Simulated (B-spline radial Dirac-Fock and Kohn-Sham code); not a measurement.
# How core holes in Si²⁺ decay

System: silicon as Si²⁺, [Ne] 3s2, inside a Watson sphere of charge -2 and radius 2.2 Å (a model of the Madelung potential; inside it an electron's potential energy is raised by 13.1 eV).

Level of theory: independent-particle rates on relativistic LDA orbitals of the hole state (multipoles up to L = 3, Coulomb Auger matrix elements, transition energies from Dirac-Fock); a radial B-spline solver.

Partial widths are in eV. Coster-Kronig decay leaves a hole in the same principal shell; its rates are the weakest part of the model, often 1.5 to 2.5 times too large and more for N holes. Holes without an open Auger channel, or with an unreliable SCF state, are not listed.

```
hole  radiative    Auger  Coster-Kronig    total  fluorescence yield  lifetime (fs)
   K     0.0221    0.416              0    0.438              0.0504           1.50
  L1   2.95e-05   0.0242           1.42     1.45            2.04e-05          0.455
  L2   6.45e-06  0.00144              0  0.00145             0.00445            455
  L3   6.51e-06  0.00140              0  0.00140             0.00464            469
```

Values without a named source are computed, but for edge energies of neutral atoms, which are taken from tables.
